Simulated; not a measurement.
Problem. These are the eigenvalues of the occupied orbitals of an atom or ion with whole-number occupations (eV). All-electron calculation, scalar-relativistic Kohn-Sham, BLYP, spin-unpolarised, spherical densities, point nucleus. Program: a radial shooting solver on a logarithmic mesh with Libxc functionals.

| orbital | eigenvalue |
|---|---|
| 1s | -156401.0 |
| 2s | -32224.56 |
| 2p | -25851.55 |
| 3s | -9863.868 |
| 3p | -8135.628 |
| 3d | -6925.100 |
| 4s | -3986.687 |
| 4p | -3402.670 |
| 4d | -2931.089 |
| 4f | -2488.809 |
| 5p | -1860.190 |

Which element is it, and in what charge state? The configuration may be excited.

Solution. Z = 103, lawrencium, charge +47: Lr47+ in [Kr] 4d9 4f10 5p1. The list shows which subshells hold electrons but not how many an open one holds; the 1s level, -5747.6 hartree, gives Z - s = 107.2 by -(Z - s)^2/2, which with screening and relativity narrows Z to a few neighbours, and the depths of the outer levels then fix element, charge and occupations together.

Cost: the calculation behind this needed 0.12 s (wall time) on one thread (processor not recorded).
